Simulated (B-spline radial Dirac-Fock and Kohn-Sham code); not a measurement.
# How the levels of einsteinium move as electrons are removed

Level of theory: multi-electron Dirac-Fock with separately optimised hole states, Breit and Lamb-shift corrections added in first order; a radial finite-basis atomic code. Each ion is free and in its tabulated ground configuration. Correlation and solid-state effects are left out.

Reference: Es⁷²⁺, [Ar] 3d9, with L2 (2p1/2) 31011.3 eV, L3 (2p3/2) 25488.0 eV, M1 (3s) 11743.5 eV, M2 (3p1/2) 11355.7 eV, M4,5 (3d) 9255.8 eV, Kα1 (K-L3) 118170.2 eV, Kβ1 (K-M3) 133686.4 eV, Lℓ (L3-M1) 13744.5 eV. Shifts from it, in eV (a dash: the subshell is empty, belongs to an open shell averaged over j, or its hole state is left out as unreliable):

| ion | configuration | L2 (2p1/2) | L3 (2p3/2) | M1 (3s) | M2 (3p1/2) | M4,5 (3d) | Kα1 | Kβ1 | Lℓ |
| --- | --- | --- | --- | --- | --- | --- | --- | --- | --- |
| Es⁷³⁺ | [Ar] 3d8 | +241.1 | +236.3 | +180.2 | +184.2 | +191.5 | +9.61 | +73.35 | +56.02 |
| Es⁷⁴⁺ | [Ar] 3d7 | +484.5 | +474.7 | +361.7 | +369.8 | +384.6 | +19.56 | +147.93 | +112.95 |
| Es⁷⁵⁺ | [Ar] 3d6 | +730.2 | +715.3 | +544.5 | +556.8 | +579.3 | +29.86 | +223.72 | +170.77 |
| Es⁷⁶⁺ | [Ar] 3d5 | +978.2 | +958.1 | +728.6 | +745.3 | +775.6 | +40.52 | +300.74 | +229.49 |
| Es⁷⁷⁺ | [Ar] 3d4 | +1228.6 | +1203.0 | +913.9 | +935.1 | +973.6 | +51.55 | +378.99 | +289.11 |
| Es⁷⁸⁺ | [Ar] 3d3 | +1481.2 | +1450.2 | +1100.6 | +1126.3 | +1173.1 | +62.94 | +458.48 | +349.63 |
| Es⁷⁹⁺ | [Ar] 3d2 | +1736.2 | +1699.5 | +1288.4 | +1318.9 | +1374.3 | +74.70 | +539.19 | +411.04 |
| Es⁸⁰⁺ | [Ar] 3d1 | ? | ? | ? | ? | ? | ? | ? | ? |
| Es⁸¹⁺ | [Ne] 3s2 3p6 | +2253.1 | +2204.6 | +1668.0 | +1708.3 | – | +99.36 | +704.34 | +536.54 |

Task: Give the missing shifts for Es⁸⁰⁺.

Result: L2 (2p1/2) +1993.5, L3 (2p3/2) +1951.0, M1 (3s) +1477.6, M2 (3p1/2) +1512.9, M4,5 (3d) +1577.1, Kα1 +86.83, Kβ1 +621.14, Lℓ +473.35 (eV).

Over this range L2 (2p1/2) moves by +2253.1 eV and Kα1 by +99.4 eV: a line is a difference of two levels that shift in the same direction.

Values without a named source are computed, but for edge energies of neutral atoms, which are taken from tables.
